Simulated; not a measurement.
Harmonic frequencies (cm⁻¹) at PBE0-D4/def2-TZVP from the program: 60, 121, 178, 194, 390, 606, 656, 819, 820, 908, 1045, 1335, 1474, 2738, 2968.

(1) Which molecule is it?
A. `F[CH]1[BH][Al]1[F]`
B. `[CH2]1[S][GeH2]1`
C. `FB1C=CO1`
D. `BC#CF`

## Answers

(1) A.

Wall-clock times of runs on species here: PBE0-D4/def2-TZVP vibrational analysis (4 runs), 44 s to 1.7 min each. They ran on 2 threads of various AMD EPYC and Arm Neoverse processors. Shared hosts; development build.
